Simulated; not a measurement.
The seaborgium ion Sg11+, configuration [Rn] 5f9.

Method: scalar-relativistic Kohn-Sham, PBEsol, spin-unpolarised, spherical densities, point nucleus; computed with a radial shooting solver on a logarithmic mesh with Libxc functionals.

Energy parts (eV):
| part | energy |
|---|---|
| total | -1101769.99 |
| kinetic | 1411089.64 |
| electron-nucleus | -2876301.77 |
| Hartree | 379709.16 |
| exchange-correlation | -16267.02 |

Orbitals (lengths in bohr, moments of r in powers of bohr):
1s: occ. 2; eigenvalue (eV) -166684.5; <r^4> 8.665e-08; <r> 0.01081
2s: occ. 2; eigenvalue (eV) -33205.79; <r^4> 0.00001097; <r> 0.04541
2p: occ. 6; eigenvalue (eV) -25798.93; <r^4> 0.00001217; <r> 0.04467
3s: occ. 2; eigenvalue (eV) -8902.392; <r^4> 0.0003884; <r> 0.1180
3p: occ. 6; eigenvalue (eV) -6911.929; <r^4> 0.0005383; <r> 0.1263
3d: occ. 10; eigenvalue (eV) -5584.701; <r^4> 0.0004272; <r> 0.1160
4s: occ. 2; eigenvalue (eV) -2603.010; <r^4> 0.007360; <r> 0.2523
4p: occ. 6; eigenvalue (eV) -1958.244; <r^4> 0.01137; <r> 0.2795
4d: occ. 10; eigenvalue (eV) -1452.450; <r^4> 0.01384; <r> 0.2885
4f: occ. 14; eigenvalue (eV) -961.7788; <r^4> 0.01312; <r> 0.2758
5s: occ. 2; eigenvalue (eV) -782.1270; <r^4> 0.1102; <r> 0.5024
5p: occ. 6; eigenvalue (eV) -569.5251; <r^4> 0.1917; <r> 0.5742
5d: occ. 10; eigenvalue (eV) -387.8430; <r^4> 0.3270; <r> 0.6476
6s: occ. 2; eigenvalue (eV) -267.7851; <r^4> 1.698; <r> 1.003
5f: occ. 9; eigenvalue (eV) -217.2935; <r^4> 0.7602; <r> 0.7746
6p: occ. 6; eigenvalue (eV) -204.9778; <r^4> 3.289; <r> 1.182

The highest occupied level is 6p at -204.98 eV. For comparison, the ionisation energy in NIST's Atomic Spectra Database is 224 eV (theoretical). In exact Kohn-Sham theory the highest level is minus the ionisation energy, but local and semilocal functionals leave it too shallow, through self-interaction and a potential that decays too fast; potentials with the right tail come closer. The density falls to 0.001 e/bohr^3 at r = 2.45 bohr.

Beside tabulated values, note that spin-unpolarised runs miss the spin-polarisation part of the exchange energy of open shells, and scalar-relativistic runs lack spin-orbit coupling.

Cost: the run behind this took 0.21 s on one thread (processor not recorded).
